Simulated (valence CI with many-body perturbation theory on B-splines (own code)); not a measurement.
## Bk XLIX: E2, M1 decay

Computed by configuration interaction combined with many-body perturbation theory (CI+MBPT): three valence electrons over a frozen Dirac-Fock core [Kr] 4d10, radial functions for each j: 7 s, 7 p, 7 d, 7 f, 4 g, 2 h, with the one-electron correlation potential Σ1, the two-electron term Σ2, the three-electron term Σ3, Breit, model QED; selected CI, second order for the rest, scaled by the run's own slope (own B-spline code, finite nucleus).

The last digits are not significant, and no measured levels were compared; by estimate large intervals hold to a few tenths of a per cent, small ones and those within an open d or f shell to about a per cent. The list stops below the first excitations out of the core.

Lines 1 to 50 of 120 in falling wavelength, among levels below 264.926 eV, chosen from the decays that carry over 1 % of a level's rate. Wavelengths and rates use the calculated energies. Electric multipoles are in the length gauge, E1 and E2 with the static RPA response of the core. S is in atomic units (e²a₀⁴ for E2 and M2, e²a₀⁶ for E3), for M1 in squared Bohr magnetons. Weak lines are less certain than strong ones. Lines between different terms over intervals too small for the method are left out, as are lines whose strength nearly cancels. The highest levels of a list are the least certain.

Levels are named by their leading jj configuration (3d3/2^4 stands for four electrons in 3d with j = 3/2), which in mixed levels can hold well under half, so a name can repeat and another be missing. Letters in brackets count levels of one name in rising energy.

| λ vac (Å) | Upper | Lower | Type | A (s⁻¹) | S (a.u.) |
| --- | --- | --- | --- | --- | --- |
| 4957 | (4f5/2^2 4f7/2) J=9/2 [b] | (4f5/2^2 4f7/2) J=11/2 [b] | M1 | 5.80e+01 | 2.62e+00 |
| 3708 | (4f5/2^2 4f7/2) J=7/2 [a] | (4f5/2^2 4f7/2) J=9/2 [a] | M1 | 2.70e+02 | 4.08e+00 |
| 3290 | (4f5/2^2 4f7/2) J=15/2 | (4f5/2^2 4f7/2) J=13/2 | M1 | 2.54e+02 | 5.37e+00 |
| 2473 | (4f5/2^3) J=5/2 | (4f5/2^3) J=3/2 | M1 | 5.39e+01 | 1.81e-01 |
| 2339 | (4f5/2^2 4f7/2) J=9/2 [b] | (4f5/2^2 4f7/2) J=7/2 [b] | M1 | 1.08e+03 | 5.12e+00 |
| 2041 | (4f5/2^2 4f7/2) J=1/2 | (4f5/2^2 4f7/2) J=3/2 [a] | M1 | 7.89e+02 | 4.97e-01 |
| 1994 | (4f5/2^2 4f7/2) J=3/2 [b] | (4f5/2^2 4f7/2) J=3/2 [a] | M1 | 1.07e+03 | 1.25e+00 |
| 1906 | (4f5/2^2 4f7/2) J=3/2 [b] | (4f5/2^2 4f7/2) J=5/2 [a] | M1 | 3.76e+02 | 3.86e-01 |
| 1827 | (4f5/2^2 4f7/2) J=13/2 | (4f5/2^2 4f7/2) J=11/2 [a] | M1 | 2.70e+03 | 8.53e+00 |
| 1795 | (4f5/2 4f7/2^2) J=11/2 [b] | (4f5/2 4f7/2^2) J=9/2 [a] | M1 | 9.17e+02 | 2.36e+00 |
| 1767 | (4f5/2^2 4f7/2) J=11/2 [b] | (4f5/2^2 4f7/2) J=13/2 | M1 | 2.81e+02 | 6.90e-01 |
| 1715 | (4f5/2 4f7/2^2) J=7/2 [c] | (4f5/2 4f7/2^2) J=5/2 [b] | M1 | 1.51e+03 | 2.26e+00 |
| 1591 | (4f5/2 4f7/2^2) J=17/2 | (4f5/2 4f7/2^2) J=15/2 | M1 | 1.37e+03 | 3.67e+00 |
| 1438 | (4f5/2 4f7/2^2) J=7/2 [b] | (4f5/2 4f7/2^2) J=9/2 [b] | M1 | 1.12e+03 | 9.92e-01 |
| 1290 | (4f5/2^2 4f7/2) J=11/2 [b] | (4f5/2^2 4f7/2) J=9/2 [a] | M1 | 8.57e+02 | 8.18e-01 |
| 1105 | (4f5/2 4f7/2^2) J=7/2 [b] | (4f5/2^2 4f7/2) J=7/2 [c] | M1 | 4.78e+03 | 1.92e+00 |
| 1059 | (4f5/2 4f7/2^2) J=13/2 [b] | (4f5/2 4f7/2^2) J=13/2 [a] | M1 | 1.15e+03 | 7.07e-01 |
| 1055 | (4f5/2^2 4f7/2) J=7/2 [c] | (4f5/2^2 4f7/2) J=9/2 [b] | M1 | 1.23e+03 | 4.29e-01 |
| 1024 | (4f5/2^2 4f7/2) J=9/2 [b] | (4f5/2^2 4f7/2) J=9/2 [a] | M1 | 1.62e+03 | 6.45e-01 |
| 1022 | (4f5/2^2 4f7/2) J=5/2 [a] | (4f5/2^3) J=5/2 | M1 | 3.53e+03 | 8.38e-01 |
| 998.1 | (4f5/2^2 4f7/2) J=3/2 [a] | (4f5/2^3) J=5/2 | M1 | 2.12e+03 | 3.13e-01 |
| 987.1 | (4f5/2^2 4f7/2) J=7/2 [a] | (4f5/2^3) J=5/2 | M1 | 6.67e+02 | 1.90e-01 |
| 984.5 | (4f5/2 4f7/2^2) J=7/2 [a] | (4f5/2^2 4f7/2) J=5/2 [b] | M1 | 1.28e+03 | 3.61e-01 |
| 966.6 | (4f5/2 4f7/2^2) J=11/2 [a] | (4f5/2^2 4f7/2) J=11/2 [b] | M1 | 2.70e+03 | 1.08e+00 |
| 962.6 | (4f5/2^3) J=5/2 | (4f5/2^3) J=9/2 | E2 | 2.28e+00 | 1.01e-02 |
| 944.0 | (4f5/2 4f7/2^2) J=7/2 [b] | (4f5/2 4f7/2^2) J=7/2 [a] | M1 | 4.80e+03 | 1.20e+00 |
| 898.3 | (4f5/2^2 4f7/2) J=11/2 [b] | (4f5/2^2 4f7/2) J=11/2 [a] | M1 | 7.41e+02 | 2.39e-01 |
| 878.3 | (4f5/2 4f7/2^2) J=9/2 [c] | (4f5/2 4f7/2^2) J=11/2 [a] | M1 | 6.42e+02 | 1.61e-01 |
| 869.8 | (4f5/2 4f7/2^2) J=3/2 [a] | (4f5/2^2 4f7/2) J=3/2 [b] | M1 | 1.66e+03 | 1.62e-01 |
| 865.8 | (4f5/2 4f7/2^2) J=3/2 [a] | (4f5/2^2 4f7/2) J=5/2 [b] | M1 | 6.08e+03 | 5.85e-01 |
| 864.0 | (4f5/2 4f7/2^2) J=9/2 [b] | (4f5/2^2 4f7/2) J=9/2 [b] | M1 | 1.74e+04 | 4.17e+00 |
| 854.4 | (4f5/2^2 4f7/2) J=7/2 [c] | (4f5/2^2 4f7/2) J=5/2 [b] | M1 | 1.09e+04 | 2.02e+00 |
| 849.0 | (4f5/2 4f7/2^2) J=9/2 [c] | (4f5/2 4f7/2^2) J=7/2 [a] | M1 | 7.44e+03 | 1.69e+00 |
| 848.3 | (4f5/2 4f7/2^2) J=13/2 [a] | (4f5/2^2 4f7/2) J=13/2 | M1 | 1.23e+04 | 3.91e+00 |
| 819.0 | (4f5/2 4f7/2^2) J=7/2 [a] | (4f5/2^2 4f7/2) J=7/2 [b] | M1 | 2.46e+03 | 4.02e-01 |
| 814.5 | (4f5/2 4f7/2^2) J=7/2 [c] | (4f5/2^2 4f7/2) J=7/2 [c] | M1 | 1.21e+04 | 1.94e+00 |
| 805.4 | (4f5/2 4f7/2^2) J=9/2 [c] | (4f5/2 4f7/2^2) J=9/2 [a] | M1 | 2.78e+03 | 5.38e-01 |
| 788.9 | (4f5/2 4f7/2^2) J=15/2 | (4f5/2^2 4f7/2) J=15/2 | M1 | 2.87e+04 | 8.37e+00 |
| 777.2 | (4f5/2 4f7/2^2) J=11/2 [b] | (4f5/2^2 4f7/2) J=9/2 [b] | M1 | 1.18e+04 | 2.46e+00 |
| 773.5 | (4f5/2^2 4f7/2) J=7/2 [b] | (4f5/2^3) J=5/2 | M1 | 5.58e+04 | 7.66e+00 |
| 760.5 | (4f5/2^2 4f7/2) J=9/2 [b] | (4f5/2^2 4f7/2) J=11/2 [a] | M1 | 2.52e+02 | 4.10e-02 |
| 747.3 | (4f5/2 4f7/2^2) J=5/2 [a] | (4f5/2^2 4f7/2) J=3/2 [b] | M1 | 7.21e+03 | 6.69e-01 |
| 726.9 | (4f5/2^2 4f7/2) J=7/2 [c] | (4f5/2^2 4f7/2) J=7/2 [b] | M1 | 6.44e+03 | 7.34e-01 |
| 723.0 | (4f5/2^2 4f7/2) J=5/2 [a] | (4f5/2^3) J=3/2 | M1 | 4.43e+04 | 3.73e+00 |
| 713.0 | (4f7/2^3) J=9/2 | (4f5/2 4f7/2^2) J=9/2 [b] | M1 | 1.07e+04 | 1.44e+00 |
| 711.1 | (4f5/2^2 4f7/2) J=3/2 [a] | (4f5/2^3) J=3/2 | M1 | 4.23e+04 | 2.26e+00 |
| 695.9 | (4f5/2 4f7/2^2) J=9/2 [a] | (4f5/2^2 4f7/2) J=7/2 [a] | M1 | 2.75e+04 | 3.43e+00 |
| 692.4 | (4f5/2^2 4f7/2) J=11/2 [a] | (4f5/2^3) J=9/2 | M1 | 9.03e+04 | 1.33e+01 |
| 681.9 | (4f7/2^3) J=15/2 | (4f5/2 4f7/2^2) J=15/2 | M1 | 4.04e+04 | 7.60e+00 |
| 671.9 | (4f5/2 4f7/2^2) J=11/2 [b] | (4f5/2^2 4f7/2) J=11/2 [b] | M1 | 3.81e+04 | 5.15e+00 |

The run behind this needed 53 s (wall time) on one thread of Intel Xeon at 2.3 GHz. The host was shared with other jobs.
